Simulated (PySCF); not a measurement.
C2H5FO2Si. Atoms are numbered in the order given.

```xyz
11

F     -1.6481     0.0252     0.0000
C     -0.2902     0.0752     0.0000
Si     0.4230    -1.7155     0.0000
O      0.1791     0.9123    -1.0179
C      0.6670     1.7625     0.0000
O      0.1791     0.9123     1.0179
H      1.9091    -1.6014     0.0000
H     -0.0487    -2.4184    -1.2257
H     -0.0487    -2.4184     1.2257
H      1.7688     1.8400     0.0000
H      0.2032     2.7661     0.0000
```
Charge 0, spin multiplicity 1.

Geometry optimised at PBE0-D3(BJ)/def2-SVP. This is a generated structure with no PubChem entry under its InChIKey; it may be hypothetical.

Calculation: PBE/def2-TZVP (PySCF).

Symmetry labels are those of the subgroup Cs that the program uses (full group Cs).

Computed valence orbital energies around the gap with their symmetry:
```tsv
orbital	symmetry	energy (eV)
HOMO−7	A'	-10.96
HOMO−6	A"	-10.12
HOMO−5	A'	-8.84
HOMO−4	A"	-8.79
HOMO−3	A"	-8.39
HOMO−2	A'	-8.25
HOMO−1	A"	-7.70
HOMO	A'	-6.53
LUMO	A"	-0.58
LUMO+1	A'	-0.42
LUMO+2	A'	0.28
LUMO+3	A'	0.78
```
